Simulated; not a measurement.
`O=[C](S)[AlH][OH]` + CH₄ → `[CH3][AlH][C](=O)S` + H₂O  (formal exchange of groups at the Al–O bond)

Gas-phase electronic energies from the program, PBE0-D4/def2-TZVP geometries. CCSD(T)/CBS is the MP2 limit (def2-TZVPP, def2-QZVPP) plus CCSD(T) − MP2 in def2-TZVPP, frozen cores. This one scheme is used for every species. Functionals use def2-TZVPP. One conformer a species, not always the lowest.

Problem. Is it downhill or uphill in electronic energy at CCSD(T)/CBS, and by how much? (Best estimate.)

Solution. The program gave: Uphill: ΔE = +141.8 kJ/mol.

Problem. What do these levels give: r2SCAN-D4, PBE0-D4, B2PLYP, PBE0, HF/def2-TZVPP, HF/CBS(def2)? (Estimate.)

Solution. The program gave: r2SCAN-D4 148.1, PBE0-D4 137.7, B2PLYP 152.1, PBE0 139.5, HF/def2-TZVPP 157.1, HF/CBS(def2) 157.3 kJ/mol.

Largest T1 diagnostic among the species: 0.017.

The D4 term adds −3.1 kJ/mol with B3LYP and −1.8 kJ/mol with PBE0; it sums over pairs of atoms, weighted by their polarisabilities, and B3LYP, whose exchange is more repulsive, gets the larger term. In def2-TZVPP, CCSD(T) changes the Hartree–Fock value by −12.5 kJ/mol (the triples alone add −1.4 kJ/mol) and MP2 changes it by −9.9 kJ/mol.

B3LYP here is the variant with VWN-RPA as its local correlation; programs differ in this.

Wall-clock times of runs on species here (3 to 10 atoms): PBE0-D4/def2-TZVPP single point (4 runs), 0.2 to 4 s each; r2SCAN-D4/def2-TZVPP single point (4 runs), 0.45 to 7 s each; MP2/def2-QZVPP single point (2 runs), 21 to 26 s each; CCSD(T)/def2-TZVPP single point (4 runs), 0.3 s to 2.2 min each. They ran on 2 to 4 threads of Arm Neoverse V1 (where recorded). Some hosts were shared, and the program was a development build.
